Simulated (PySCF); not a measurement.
PySCF job for B(Cl)(OH)2(NH3) (BClH5NO2), SMILES N.ClB(O)O (of its parts, which are bonded in the computed structure), neutral, multiplicity 1, PBE-D3(BJ)/def2-SVP. Geometry optimised at PBE-D3(BJ)/def2-SVP. The structure was generated by enumeration; whether it is a known compound was not checked. One conformer was computed; it need not be the lowest.

```python
import numpy as np
from pyscf import gto, scf, dft, df
from pyscf.hessian import thermo

mol = gto.M(
    atom='''
    B    -0.15544352   -0.39980363    0.04231250
    Cl   -0.02385387    1.51436056    0.24451091
    O     0.07845795   -1.05557574    1.27724288
    H     0.30293502   -0.39342177    1.95248804
    O    -1.23717744   -0.86244724   -0.73986010
    H    -1.99987998   -1.01315741   -0.15655263
    N     1.13542646   -0.68201352   -0.98037062
    H     1.32879271   -1.69365676   -1.02329174
    H     1.97179426   -0.18101226   -0.65234135
    H     0.90086206   -0.34558461   -1.92501829
    ''',
    basis='def2-SVP',
    charge=0,
    spin=0,
    max_memory=1600,
    verbose=3,
)
mf = dft.RKS(mol, xc='pbe').density_fit(auxbasis='def2-universal-jkfit')
mf.disp = 'd3bj'
mf.grids.level = 3
mf.conv_tol = 1e-11
mf.max_cycle = 100
mf.kernel()

# [left out here: the lines that compute and print the analytic Hessian (its translational invariance restored by hand, since the grid's response is missing), thermochemistry and intensities]
```

Output:

```
converged SCF energy = -692.654186527582

WARN: DFTD3 does not support analytical Hessian, using finite difference


WARN: Mole.unit (angstrom) is changed to Bohr

Mode                                 0                   1                   2
Irrep
Freq [cm^-1]                       99.2294            208.5675            250.1367
Reduced mass [au]                   1.0304              2.7704              3.1695
Force const [Dyne/A]                0.0060              0.0710              0.1168
Char temp [K]                     142.7691            300.0821            359.8911
Normal mode                   x     y     z       x     y     z       x     y     z
       0   B                 0.00  0.00 -0.01   -0.03 -0.03  0.01   -0.01  0.01  0.00
       1  Cl                 0.00  0.00  0.02    0.06 -0.01 -0.02   -0.01 -0.00 -0.05
       2   O                -0.00 -0.01 -0.01   -0.10 -0.02  0.03    0.05 -0.09 -0.05
       3   H                -0.01 -0.01 -0.01    0.04 -0.03 -0.00   -0.14 -0.14  0.06
       4   O                -0.01  0.02 -0.01   -0.02 -0.07  0.03   -0.08  0.10  0.05
       5   H                -0.01  0.02 -0.01    0.09 -0.36  0.10    0.10 -0.30  0.18
       6   N                 0.00 -0.01 -0.00   -0.01  0.13 -0.01    0.05  0.02  0.08
       7   H                 0.35  0.03  0.45    0.15  0.16 -0.11    0.08  0.02  0.12
       8   H                -0.15  0.43 -0.29   -0.08  0.25 -0.02   -0.01  0.04  0.19
       9   H                -0.20 -0.53 -0.14   -0.10  0.17  0.02    0.18  0.01  0.05
Mode                                 3                   4                   5
Irrep
Freq [cm^-1]                      284.1040            323.6137            344.3369
Reduced mass [au]                   1.3988              2.0590              3.3546
Force const [Dyne/A]                0.0665              0.1270              0.2343
Char temp [K]                     408.7624            465.6081            495.4242
Normal mode                   x     y     z       x     y     z       x     y     z
       0   B                -0.00  0.03 -0.04    0.04  0.04  0.05    0.05  0.01  0.05
       1  Cl                 0.00  0.02  0.05   -0.03  0.04 -0.01   -0.02 -0.08 -0.02
       2   O                -0.00  0.07 -0.03   -0.08 -0.07  0.01   -0.01  0.02  0.08
       3   H                -0.28  0.14 -0.01    0.47 -0.25 -0.01   -0.33  0.08  0.13
       4   O                -0.01 -0.02 -0.02    0.07  0.04  0.04    0.04  0.12 -0.01
       5   H                 0.24 -0.67  0.13    0.14 -0.18  0.08    0.08 -0.08 -0.01
       6   N                 0.00 -0.06 -0.03    0.03 -0.05 -0.04    0.01  0.02 -0.06
       7   H                -0.12 -0.09  0.03   -0.10 -0.07 -0.02    0.03  0.03 -0.16
       8   H                 0.07 -0.15 -0.06    0.14 -0.13 -0.21    0.05  0.04 -0.20
       9   H                 0.05 -0.11 -0.06   -0.08 -0.08 -0.03   -0.20  0.05  0.01
Mode                                 6                   7                   8
Irrep
Freq [cm^-1]                      365.5122            449.5763            527.3514
Reduced mass [au]                   2.4365              2.2415              3.4030
Force const [Dyne/A]                0.1918              0.2669              0.5576
Char temp [K]                     525.8907            646.8401            758.7412
Normal mode                   x     y     z       x     y     z       x     y     z
       0   B                -0.02  0.01 -0.05   -0.04  0.04  0.03    0.03  0.15 -0.02
       1  Cl                -0.01 -0.07  0.02    0.01 -0.04 -0.01    0.01 -0.05 -0.01
       2   O                -0.04  0.09 -0.01    0.06  0.02  0.01   -0.04  0.02 -0.09
       3   H                 0.47  0.11 -0.20    0.44 -0.01 -0.08   -0.17 -0.14  0.10
       4   O                -0.06  0.04  0.03    0.03  0.03 -0.09    0.05 -0.04  0.07
       5   H                 0.00  0.03  0.12    0.04 -0.31 -0.17    0.05  0.20  0.13
       6   N                 0.10  0.00 -0.03   -0.10  0.03  0.09   -0.03  0.06  0.03
       7   H                 0.14  0.01  0.00   -0.19  0.01  0.15   -0.25  0.01  0.21
       8   H                 0.05  0.02  0.08   -0.06 -0.01  0.04    0.07 -0.07 -0.04
       9   H                 0.24  0.00 -0.06   -0.12 -0.02  0.07    0.02 -0.08 -0.03
Mode                                 9                  10                  11
Irrep
Freq [cm^-1]                      625.5112            788.3478            811.7393
Reduced mass [au]                   3.2996              1.5236              1.7022
Force const [Dyne/A]                0.7606              0.5579              0.6608
Char temp [K]                     899.9713           1134.2570           1167.9121
Normal mode                   x     y     z       x     y     z       x     y     z
       0   B                 0.16 -0.11 -0.12   -0.01  0.02  0.02    0.04 -0.06 -0.04
       1  Cl                -0.01  0.01  0.01    0.00 -0.00  0.00    0.00  0.00 -0.00
       2   O                -0.04  0.02 -0.03    0.02  0.03 -0.06    0.00 -0.04  0.07
       3   H                 0.05  0.13 -0.17    0.01 -0.04  0.00   -0.02  0.19 -0.13
       4   O                 0.03  0.03  0.02   -0.06 -0.03 -0.02   -0.07 -0.01 -0.04
       5   H                 0.19  0.07  0.25   -0.04  0.03  0.03    0.03  0.08  0.12
       6   N                -0.07 -0.01  0.07    0.08 -0.02  0.09    0.03  0.10  0.00
       7   H                 0.02  0.01 -0.05    0.03 -0.01 -0.24   -0.41 -0.00  0.29
       8   H                -0.13  0.07  0.08    0.25 -0.01 -0.38    0.30 -0.21 -0.23
       9   H                -0.18  0.08  0.12   -0.52  0.10  0.28    0.04 -0.17 -0.09
Mode                                12                  13                  14
Irrep
Freq [cm^-1]                      930.5422           1044.2756           1120.6852
Reduced mass [au]                   1.8738              1.5344              2.2047
Force const [Dyne/A]                0.9559              0.9859              1.6314
Char temp [K]                    1338.8430           1502.4801           1612.4164
Normal mode                   x     y     z       x     y     z       x     y     z
       0   B                -0.08 -0.08  0.04   -0.08  0.11  0.01   -0.11 -0.14  0.09
       1  Cl                 0.00  0.00 -0.00    0.00 -0.00 -0.00    0.00  0.00 -0.00
       2   O                -0.01 -0.01 -0.08    0.01 -0.08  0.03    0.01  0.06 -0.06
       3   H                -0.09  0.38 -0.42   -0.04  0.40 -0.38    0.01 -0.19  0.16
       4   O                 0.07  0.04  0.09    0.03 -0.01 -0.04    0.04  0.02 -0.03
       5   H                -0.19 -0.10 -0.31    0.29  0.18  0.39    0.33  0.18  0.42
       6   N                 0.01  0.02  0.01   -0.01 -0.03  0.01   -0.01  0.02 -0.00
       7   H                -0.09 -0.00  0.05    0.14  0.01 -0.11   -0.05  0.01  0.05
       8   H                 0.09 -0.06 -0.08   -0.05  0.05 -0.00    0.06 -0.06 -0.05
       9   H                -0.03 -0.04  0.00   -0.02  0.05  0.03    0.07 -0.07 -0.05
Mode                                15                  16                  17
Irrep
Freq [cm^-1]                     1227.5213           1278.1254           1535.6849
Reduced mass [au]                   1.2201              6.0923              1.0550
Force const [Dyne/A]                1.0832              5.8638              1.4659
Char temp [K]                    1766.1299           1838.9379           2209.5087
Normal mode                   x     y     z       x     y     z       x     y     z
       0   B                 0.02  0.00 -0.01   -0.15 -0.01 -0.21    0.01  0.00  0.01
       1  Cl                 0.00 -0.00  0.00    0.00 -0.00  0.00   -0.00 -0.00 -0.00
       2   O                -0.00  0.00  0.00    0.02 -0.01  0.06   -0.00 -0.00 -0.00
       3   H                -0.00 -0.01  0.01    0.03 -0.15  0.19   -0.00  0.01 -0.01
       4   O                -0.00 -0.00  0.00    0.06  0.03  0.05   -0.00 -0.00 -0.00
       5   H                -0.04 -0.02 -0.05    0.02  0.00 -0.02   -0.00  0.01  0.00
       6   N                -0.09  0.02  0.07    0.02  0.00  0.02    0.03 -0.01  0.04
       7   H                 0.40  0.11 -0.33   -0.04 -0.01 -0.06   -0.51 -0.09 -0.48
       8   H                 0.25 -0.20 -0.40    0.06  0.01 -0.10   -0.22  0.50 -0.10
       9   H                 0.45 -0.17 -0.16   -0.09 -0.01  0.04    0.23 -0.28 -0.11
Mode                                18                  19                  20
Irrep
Freq [cm^-1]                     1555.2659           3367.1809           3496.5697
Reduced mass [au]                   1.0523              1.0271              1.0927
Force const [Dyne/A]                1.4996              6.8614              7.8710
Char temp [K]                    2237.6813           4844.6237           5030.7854
Normal mode                   x     y     z       x     y     z       x     y     z
       0   B                 0.00  0.01 -0.00    0.00 -0.00 -0.00    0.00  0.00 -0.00
       1  Cl                 0.00  0.00 -0.00    0.00  0.00  0.00   -0.00 -0.00  0.00
       2   O                -0.00 -0.00 -0.00   -0.00 -0.00  0.00    0.00 -0.00  0.00
       3   H                 0.01  0.00 -0.01    0.00  0.00  0.00    0.00 -0.00 -0.00
       4   O                -0.00 -0.00  0.00   -0.00  0.00  0.00   -0.00 -0.00 -0.00
       5   H                 0.00 -0.00  0.00   -0.00 -0.00 -0.00    0.00 -0.00 -0.00
       6   N                 0.01  0.05  0.00    0.03 -0.01 -0.02   -0.01  0.07 -0.04
       7   H                 0.10  0.07 -0.34   -0.11  0.64  0.01    0.13 -0.67 -0.03
       8   H                 0.03 -0.31  0.48   -0.40 -0.25 -0.18   -0.15 -0.08 -0.07
       9   H                -0.35 -0.59 -0.14    0.14 -0.19  0.50    0.15 -0.20  0.59
Mode                                21                  22                  23
Irrep
Freq [cm^-1]                     3512.5745           3764.7356           3775.4404
Reduced mass [au]                   1.0931              1.0654              1.0652
Force const [Dyne/A]                7.9465              8.8966              8.9461
Char temp [K]                    5053.8127           5416.6163           5432.0182
Normal mode                   x     y     z       x     y     z       x     y     z
       0   B                 0.00  0.00  0.00    0.00  0.00  0.00   -0.00 -0.00  0.00
       1  Cl                -0.00  0.00  0.00    0.00  0.00 -0.00    0.00  0.00  0.00
       2   O                -0.00 -0.00 -0.00    0.01  0.04  0.04   -0.00 -0.00 -0.00
       3   H                 0.00  0.00  0.00   -0.22 -0.64 -0.69    0.01  0.03  0.03
       4   O                -0.00 -0.00 -0.00   -0.00 -0.00  0.00   -0.05 -0.01  0.03
       5   H                 0.00 -0.00 -0.00    0.03  0.01 -0.02    0.77  0.16 -0.56
       6   N                 0.05  0.03  0.05    0.00  0.00 -0.00   -0.00 -0.00 -0.00
       7   H                 0.05 -0.22 -0.00   -0.00  0.00  0.00   -0.00  0.00  0.00
       8   H                -0.65 -0.39 -0.26   -0.00 -0.00 -0.00    0.00  0.00  0.00
       9   H                -0.10  0.16 -0.43    0.00  0.00 -0.00    0.00  0.00  0.00
temperature 298.1500 [K]
pressure 101325.00 [Pa]
Rotational constants [GHz] 4.57648 2.85706 2.73089
Symmetry number 1
Zero-point energy (ZPE) 0.07219 [Eh]   189528.124 [J/mol]
                           tot       elec      trans        rot        vib
Entropy [J/mol/K]       339.499      0.000    165.839    111.299     62.361
Cv [J/mol/K]            101.764      0.000     12.472     12.472     76.820
Cp [J/mol/K]            110.078      0.000     20.786     12.472     76.820
Internal energy [J/mol]                      3718.434   3718.434 200616.581
Internal energy [Eh]   -692.57494  -692.65419
Enthalpy [J/mol]                             6197.391   3718.434 200616.581
Enthalpy [Eh]          -692.57400
Gibbs free energy [J/mol]                  -43247.612 -29465.249 182023.609
Gibbs free energy [Eh] -692.61255
mode   freq/cm-1   IR/(km/mol)
   1       99.23         0.411
   2      208.57         2.198
   3      250.14        35.538
   4      284.10        50.390
   5      323.61        54.143
   6      344.34         9.293
   7      365.51        50.425
   8      449.58         4.965
   9      527.35        70.884
  10      625.51       111.903
  11      788.35         5.576
  12      811.74        52.686
  13      930.54       185.929
  14     1044.28       236.974
  15     1120.69       262.528
  16     1227.52       190.637
  17     1278.13       263.857
  18     1535.68        22.937
  19     1555.27        17.514
  20     3367.18         6.843
  21     3496.57        40.035
  22     3512.57        45.583
  23     3764.74        40.966
  24     3775.44        53.755
max |gradient| / (hartree/bohr): 6.69314437422537e-05
APT charges: [ 1.5057 -0.6236 -0.7983  0.2745 -0.8026  0.2748 -0.4205  0.1804  0.2067
  0.2028]
```

The calculation finished and met its thresholds.
